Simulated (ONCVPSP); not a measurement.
neptunium: what ONCVPSP 4.0.1 does with a changed input

Command:

```bash
oncvpsp.x < Np.dat > Np.out
```

Input:

```
# ATOM AND REFERENCE CONFIGURATION
# atsym  z   nc   nv     iexc    psfile
  Np 93.00   13    5  -116133      upf
#
#   n    l    f
    1    0    2.00
    2    0    2.00
    2    1    6.00
    3    0    2.00
    3    1    6.00
    3    2   10.00
    4    0    2.00
    4    1    6.00
    4    2   10.00
    4    3   14.00
    5    0    2.00
    5    1    6.00
    5    2   10.00
    5    3    4.00
    6    0    2.00
    6    1    6.00
    6    2    1.00
    7    0    2.00
#
# PSEUDOPOTENTIAL AND OPTIMIZATION
# lmax
    3
#
#   l,   rc,      ep,       ncon, nbas, qcut
    0    2.05    0.00    4    7    5.40
    1    2.05    0.00    4    7    3.40
    2    3.75    0.00    4    9    5.00
    3    1.35    0.00    5   10    9.10
#
# LOCAL POTENTIAL
# lloc, lpopt,  rc(5),   dvloc0
    4    4    0.95    4.00
#
# VANDERBILT-KLEINMAN-BYLANDER PROJECTORs
# l, nproj, debl
    0    2    3.40
    1    2    0.00
    2    2    1.40
    3    2    2.30
#
# MODEL CORE CHARGE
# icmod, fcfact, rcfact
    1    0.65    0.00
#
# LOG DERIVATIVE ANALYSIS
# epsh1, epsh2, depsh
   -3.00    5.00    0.02
#
# OUTPUT GRID
# rlmax, drl
    6.00    0.01
#
# TEST CONFIGURATIONS
# ncnf
    4
# nvcnf
#   n    l    f
    5
    5    3    4.00
    6    0    2.00
    6    1    6.00
    6    2    1.00
    7    0    1.00
#
    5
    5    3    4.00
    6    0    2.00
    6    1    6.00
    6    2    1.00
    7    0    0.00
#
    5
    5    3    4.00
    6    0    2.00
    6    1    6.00
    6    2    0.00
    7    0    0.00
#
    5
    5    3    4.00
    6    0    2.00
    6    1    6.00
    6    2    2.00
    7    0    1.00
#
```

Output (end):

```
    6    0    2.00    -1.8379327E+00
    6    1    6.00    -8.8243411E-01
    6    2    1.00    -8.4031267E-02
    7    0    2.00    -1.5938908E-01

Reference configufation results
  iterations    30
  all-electron total energy (Ha)   -2.87603508D+04

Begin loop to  construct optimized pseudo wave functions
and semi-local pseudopoentials for all angular momenta

Calculating optimized projector #   1

 for l=   0

    Fraction of norm inside rc  0.905880
    Optimizing pswf for qcut=   5.39 a_B^-1,  ecut=  14.54 Ha
    Residual kinetic energy error=  5.15D-05 Ha

    Energy error per electron        Cutoff
         Ha          eV             Ha
         0.01000     0.27211        9.32
         0.00100     0.02721       11.82
         0.00010     0.00272       14.10
         0.00001     0.00027       27.94

Calculating optimized projector #   2

 for l=   0

    Fraction of norm inside rc  0.051720
    Optimizing pswf for qcut=   5.39 a_B^-1,  ecut=  14.54 Ha
    Residual kinetic energy error=  3.29D-05 Ha

    Energy error per electron        Cutoff
         Ha          eV             Ha
         0.01000     0.27211        7.67
         0.00100     0.02721       10.97
         0.00010     0.00272       13.45
         0.00001     0.00027       20.10
oncvpsp: ERROR debl =   3.400
ffffff�?
ffffff@   0.000�k
for l=
```

This input was made by a single change from one that runs to its end. What was changed?

The change: debl of l = 1 set to 0.00 Ha. The program stops during the generation: "oncvpsp: ERROR debl = 3.400".

Cost: of two timed runs behind this (1 unconverged or failed), the shorter lasted 0.71 s of wall time and the longer 9.9 s, on one thread (processor not recorded).
